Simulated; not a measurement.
# Worked example: the barrier

An elementary step of C2H8OSi, closed shell (C₂H₈OSi (C[SiH](C)O) → C₂H₆Si (C=[SiH]C) + H₂O; bonds formed: O2–H4; bonds broken: Si1–O2, C3–H4). “Start” is the structure reached by relaxing down from the saddle towards the reactants; PBE0-D4/def2-TZVP structures. The saddle:

Si1  (-0.364, 0.218, -0.490)
O2  (0.457, 1.520, 0.738)
C3  (1.161, -0.033, -1.296)
H4  (1.271, 1.190, 0.173)
H5  (-1.394, 1.128, -1.046)
C6  (-1.081, -0.997, 0.729)
H7  (0.568, 1.273, 1.667)
H8  (1.360, 0.440, -2.254)
H9  (1.720, -0.951, -1.135)
H10  (-1.731, -0.516, 1.463)
H11  (-0.288, -1.534, 1.257)
H12  (-1.678, -1.739, 0.194)
(Å)

Computed with an electronic-structure code (basis: def2-TZVPP and def2-QZVPP); correlated methods freeze the cores.

Energies in eV:

| quantity | saddle | start |
| --- | --- | --- |
| Hartree–Fock, triple zeta (X = 3) | -12087.29797 | -12091.13938 |
| Hartree–Fock, quadruple zeta (X = 4) | -12087.75407 | -12091.60201 |
| MP2 correlation, X = 3 | -20.36849 | -19.79018 |
| MP2 correlation, X = 4 | -21.79094 | -21.20477 |
| CCSD(T) correlation, X = 3 | -22.27404 | -21.72105 |

(1) Work out the barrier at the basis limit: extrapolate Hartree–Fock as E(X) = E∞ + A exp(−7.88 √X) and the MP2 correlation as E(X) = E∞ + B X^−2.97 (the exponents that Neese and Valeev fitted for def2-TZVPP and QZVPP), then add CCSD(T) − MP2 in triple zeta.

T1 diagnostic: at most 0.013.

Answers

(1) Each step is linear, so take the differences first (saddle − start): Hartree–Fock 3.84141 (X = 3) and 3.84794 (X = 4); MP2 correlation -0.57831 and -0.58617; CCSD(T) correlation -0.55299.
Two points give E∞ = E(4) + w [E(4) − E(3)], with w = 1/(exp(7.88 (2 − √3)) − 1) = 0.1377 for Hartree–Fock and w = 1/((4/3)^2.97 − 1) = 0.7407 for the correlation.
Hartree–Fock: 3.84794 + 0.1377 × 0.00653 = 3.8488 eV.
MP2 correlation: -0.58617 + 0.7407 × (-0.00786) = -0.5920 eV.
CCSD(T) − MP2: -0.55299 − (-0.57831) = 0.0253 eV.
Sum: 3.8488 + (-0.5920) + 0.0253 = 3.2821 eV, or 75.69 kcal/mol. Plain CCSD(T) in triple zeta gives 3.2884 eV, so the larger basis shifts the result by -0.0063 eV.

For scale, one of the runs: CCSD(T)/def2-TZVPP, 247 basis functions, launched by `dft run in.yaml --threads 4 --pin off --events-out ev --progress --plain --max-ram 9574MiB`. Hardware: 4 CPU threads of an AMD EPYC, shared host. Wall time 3.3 min; peak host memory 5.1 GiB.
